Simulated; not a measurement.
The numbers below are computed, except where a source is named.
Polarisability of the neptunium ion Np+, [Rn] 5f4 6d1 7s1, at imaginary frequency. Code: a radial shooting solver on a logarithmic mesh with Libxc functionals. Model: non-relativistic Kohn-Sham, LB94 model potential, spin-polarised, spherical densities, point nucleus; open shells are filled with parallel spins first (spin-orbit coupling, left out, can overturn this in heavy ions); relativity is left out, which matters for an element this heavy. Response by self-consistent Sternheimer equations with the Hartree and adiabatic LDA kernel.

w (hartree),alpha1(iw) (bohr^3)
0.00266,87.53
0.0143,86.51
0.0360,81.30
0.0697,68.58
0.118,50.71
0.186,34.58
0.280,23.37
0.413,16.17
0.605,11.28
0.892,7.626
1.35,4.786
2.12,2.696
3.59,1.310
6.94,0.4894
17.5,0.1110

Static values: alpha1 = 87.56 bohr^3 (12.98 angstrom^3; uncoupled 132.1).

The run behind this took 2.5 s of wall time on one thread (processor not recorded).
